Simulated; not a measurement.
A geometry optimisation was started from the structure below. ClH5O2Si2 (intended: SMILES O[Si@H](Cl)O[SiH3]), positions of O1 and Si2 exchanged.

```xyz
10

O      1.0009    -0.0128    -0.0635
Si     2.4022     0.8486    -0.5527
Cl     1.2389    -2.0358    -0.5613
O     -0.3682     0.6357    -0.8836
Si    -1.7561     0.1024    -0.0160
H      3.1321     0.4738     0.0018
H      0.8613     0.1208     1.3974
H     -2.9634     0.6034    -0.6889
H     -1.7342     0.6319     1.3571
H     -1.8134    -1.3681     0.0096
```
Charge 0, spin multiplicity 1.

Calculation: PBE0/def2-TZVP, restricted.

After 28 energy evaluations the energy has fallen by 263.2 kcal/mol and it rearranges. Against the start: Newly counted as bonds: O1–O4 (1.72 → 1.44 Å), O1–H7 (1.47 → 0.97 Å), Si2–Cl3 (3.11 → 2.12 Å). The end point (C1): minimum.

Final geometry:
```xyz
10

O      0.6957     0.4914     0.2987
Si     2.1818    -0.1724    -1.0112
Cl     1.8055    -2.2079    -0.5553
O     -0.4788     1.0416    -0.3313
Si    -1.7914     0.0366     0.0678
H      2.9841     0.1219     0.2667
H      1.0410     1.2462     0.7992
H     -2.8928     0.7502    -0.6150
H     -1.9633     0.0200     1.5393
H     -1.5816    -1.3275    -0.4588
```

Another start of this set ends 171.0 kcal/mol lower at this level (the intended structure, SMILES O[Si@H](Cl)O[SiH3]; C1). Bonds are judged by distance (1.2 times the sum of covalent radii, 1.32 for bridging hydrogen, 1.5 where pieces are held stiffly; atoms across a flat four-ring of two O, N, S or halogen bridges, and doubly bridged s-block atoms, are not joined).
